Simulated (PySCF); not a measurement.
CH₃AlF₂, charge +1, doublet, at a GFN2-xTB geometry (such geometries of metal compounds can be far from the true shape) (a state made from the parent by changing its charge; the spin is typed, not shown lowest).

Input for PySCF:
```python
from pyscf import gto, scf, dft, solvent

mol = gto.M(
    atom='''
Al    0.16575443    0.13361756    0.00579186
C    -1.49973050   -1.15181146   -0.06964359
H    -1.16223913   -1.97261335   -0.71575968
H    -2.28669433   -0.51182370   -0.48913664
H    -1.63960019   -1.45249563    0.97684580
F    -0.14251217    1.62159257   -0.56535751
F     1.46830206   -0.60928446    0.62875950
''',
    basis='def2-svp',
    charge=1,
    spin=1,
    verbose=4,
)

mf = dft.UKS(mol)
mf.xc = 'pbe0'
mf = mf.PCM()
mf.with_solvent.method = 'C-PCM'
mf.with_solvent.eps = 7.4257
mf.kernel()
```

Problem. What does this run give for the number of basis functions, HOMO energy, Mulliken (on the basis functions themselves) charges in atom order?

Solution. 
| Item | Result |
|---|---|
| number of basis functions | 75 |
| HOMO energy | -12.40 eV |
| Mulliken (on the basis functions themselves) charges in atom order | Al1 1.31, C2 -0.25, H3 0.21, H4 0.21, H5 0.21, F6 -0.34, F7 -0.35 |

These values belong to the state on which the SCF converged, which isn't shown to be the lowest.

Problem. Roughly what does it cost on one core?

Solution. very roughly 20 core-seconds.
